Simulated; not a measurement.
Values are calculated unless marked as measured or tabulated.
Kinetic energies: the exact non-interacting value of the Kohn-Sham orbitals and orbital-free approximations, as 100 (|E| - |E exact|)/|E exact|, negative where the magnitude is too small. Species: Rn3+ [Hg] 6p3; Eu+ [Xe] 4f7 6s1; Fr+ [Rn]. Level of theory: non-relativistic Kohn-Sham, PBE, spin-polarised, spherical densities, point nucleus (a radial shooting solver on a logarithmic mesh with Libxc functionals). Every spin shell is full or empty, so the densities are truly spherical. Functionals are evaluated on that one density, not self-consistently.

[
 {"functional": "exact (hartree)", "Rn3+": "21863.7", "Eu+": "10423.1", "Fr+": "22474.7"},
 {"functional": "Thomas-Fermi", "Rn3+": "-4.50", "Eu+": "-5.01", "Fr+": "-4.48"},
 {"functional": "von Weizsacker", "Rn3+": "-65.45", "Eu+": "-61.50", "Fr+": "-65.59"},
 {"functional": "TF + vW", "Rn3+": "+30.06", "Eu+": "+33.48", "Fr+": "+29.93"},
 {"functional": "TF + vW/9", "Rn3+": "-0.66", "Eu+": "-0.74", "Fr+": "-0.65"},
 {"functional": "APBEK", "Rn3+": "+0.06", "Eu+": "+0.03", "Fr+": "+0.06"},
 {"functional": "LKT", "Rn3+": "+15.50", "Eu+": "+17.48", "Fr+": "+15.43"},
 {"functional": "PG1", "Rn3+": "+12.08", "Eu+": "+13.66", "Fr+": "+12.02"},
 {"functional": "Ernzerhof", "Rn3+": "-0.45", "Eu+": "-0.50", "Fr+": "-0.45"}
]

Run times: 3 timed runs behind this needed 0.29 to 0.34 s of wall time each, on one thread (processor not recorded).
